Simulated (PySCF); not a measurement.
Correlation energy of Pd⁺ (palladium, charge +1)

[Kr] 4d8 5s1, high-spin 4F determinant (an excited configuration). All numbers are calculated (PySCF 2.14, scalar relativity by spin-free X2C-1e, in x2c-TZVPPall with one added diffuse shell each of s, p, d, f type (9s7p7d3f1g, 95 functions)). Frozen: [Ar] 3d10; 17 electrons correlated.

| level | correlation energy (mhartree) |
| --- | --- |
| CCSD | -531.98 |
| (T) | -13.48 |
| CCSD(T) | -545.46 |

Diagnostics: T1 = 0.0090, D1 = 0.0402, largest double amplitude 0.019.

Cost of the coupled-cluster step: about 60 core-seconds, for 17 correlated electrons.

Iterations:

```
CC2 = 0
CCSD nocc = (np.int64(10), np.int64(7)), nmo = (81, 81)
frozen orbitals [[0, 1, 2, 3, 4, 5, 6, 7, 8, 9, 10, 11, 12, 13], [0, 1, 2, 3, 4, 5, 6, 7, 8, 9, 10, 11, 12, 13]]
max_cycle = 100
direct = 0
conv_tol = 1e-08
conv_tol_normt = 1e-06
diis_space = 8
diis_start_cycle = 0
Init t2, MP2 energy = -0.539901896938132
Init E_corr(UCCSD) = -0.539901896940387
cycle = 1  E_corr(UCCSD) = -0.522655285848542  dE = 0.0172466111  norm(t1,t2) = 0.055698
cycle = 2  E_corr(UCCSD) = -0.531745050352231  dE = -0.0090897645  norm(t1,t2) = 0.0135258
cycle = 3  E_corr(UCCSD) = -0.531509807237574  dE = 0.000235243115  norm(t1,t2) = 0.00585843
cycle = 4  E_corr(UCCSD) = -0.531982261727886  dE = -0.00047245449  norm(t1,t2) = 0.00213038
cycle = 5  E_corr(UCCSD) = -0.532002552638211  dE = -2.02909103e-05  norm(t1,t2) = 0.000288778
cycle = 6  E_corr(UCCSD) = -0.531974395765251  dE = 2.8156873e-05  norm(t1,t2) = 0.000102476
cycle = 7  E_corr(UCCSD) = -0.531976699203078  dE = -2.30343783e-06  norm(t1,t2) = 2.9761e-05
cycle = 8  E_corr(UCCSD) = -0.531978845532565  dE = -2.14632949e-06  norm(t1,t2) = 8.34693e-06
cycle = 9  E_corr(UCCSD) = -0.531978632785287  dE = 2.12747278e-07  norm(t1,t2) = 1.8617e-06
cycle = 10  E_corr(UCCSD) = -0.531978560494761  dE = 7.22905262e-08  norm(t1,t2) = 5.43142e-07
cycle = 11  E_corr(UCCSD) = -0.531978574298503  dE = -1.38037425e-08  norm(t1,t2) = 1.65092e-07
cycle = 12  E_corr(UCCSD) = -0.531978574837791  dE = -5.39287615e-10  norm(t1,t2) = 4.06491e-08
UCCSD converged
E(UCCSD) = -5042.957426849435  E_corr = -0.5319785748377907
UCCSD(T) correction = -0.0134758676421459
```

This basis was not built for core-valence correlation, so the inner-shell part is incomplete.
